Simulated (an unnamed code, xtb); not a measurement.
**Two isomers of C5H5FS**

We compare I, `FCc1ccsc1`, a singlet, with II, `Cc1sccc1F`, a singlet. Both are isolated molecules in the gas phase, relaxed with PBE-D3(BJ)/def2-SVP, each in the lowest conformer that the search found.

I (Å):

```xyz
12

C    -0.9105   -1.5420   -0.4232
C     0.3241   -0.9044    0.1492
C     0.3923   -0.2860    1.4421
C     1.6461    0.2203    1.7223
C     1.5323   -0.8509   -0.5209
F    -0.6747   -2.0421   -1.6920
S     2.7489   -0.0518    0.4156
H    -1.2561   -2.3774    0.2297
H    -1.7411   -0.8001   -0.4814
H    -0.4550   -0.2180    2.1395
H     1.9824    0.7402    2.6276
H     1.7549   -1.2447   -1.5188
```

II (Å):

```xyz
12

C    -0.8403   -0.7087   -1.2200
C     0.1773   -0.6239   -0.1290
C     2.0485   -0.0014    1.4378
C     1.4235   -1.1693    1.8206
C     0.3667   -1.5058    0.9214
F    -0.3928   -2.6047    1.0839
S     1.3455    0.6658   -0.0012
H    -1.5254    0.1646   -1.2242
H    -0.3739   -0.7711   -2.2253
H    -1.4513   -1.6196   -1.0710
H     2.8886    0.5102    1.9221
H     1.6921   -1.7715    2.6979
```

Q: Estimate E(II) − E(I) at the level CCSD(T)/def2-SVP + ΔMP2/def2-TZVPP.

A: Too close to call at this level: CCSD(T)/def2-SVP + ΔMP2/def2-TZVPP gives E(II) − E(I) = −0.39 kcal/mol.

Level by level:

```tsv
level	geometry	E(II) − E(I) (kcal/mol)	departure from the last row (kcal/mol)	job, with rough time for the two
GFN2-xTB	GFN2-xTB	−2.80	−2.41	optimisation
HF/STO-3G	GFN2-xTB	−7.82	−7.43	single point, 0.4 s
r2SCAN-D4/def2-SVP	GFN2-xTB	−3.90	−3.50	single point, 5.1 s
PBE-D3(BJ)/def2-SVP	PBE-D3(BJ)/def2-SVP	−4.28	−3.88	optimisation, 20 s
HF/def2-SVP	PBE-D3(BJ)/def2-SVP	−0.08	+0.32	part of the CCSD(T) run
MP2/def2-SVP	PBE-D3(BJ)/def2-SVP	−2.04	−1.65	part of the CCSD(T) run
CCSD(T)/def2-SVP	PBE-D3(BJ)/def2-SVP	−1.77	−1.38	single point
CCSD(T)/def2-SVP + ΔMP2/def2-TZVPP	PBE-D3(BJ)/def2-SVP	−0.39		single point, 71 s
```

As drawn, both hold the same kinds of bond in the same numbers. Structure I has 0 methyl groups, II 1.

The largest departure from CCSD(T)/def2-SVP + ΔMP2/def2-TZVPP is that of HF/STO-3G, 7.43 kcal/mol. The last row adds to CCSD(T) the change of the MP2 difference between the two basis sets, here +1.38 kcal/mol.

With thermal terms from frequencies at re-optimised GFN2-xTB minima (ideal gas, soft modes damped towards free rotors, one conformer each, 298.15 K, 1 atm): on the last row, ΔE + ΔZPE = −0.52, ΔH = −0.32, ΔG = −0.56 kcal/mol.

The correlated steps freeze 11 core orbitals. Programs: unnamed code, xtb 6.7.1; the last row on 2 threads of Arm Neoverse V2 on a shared host.
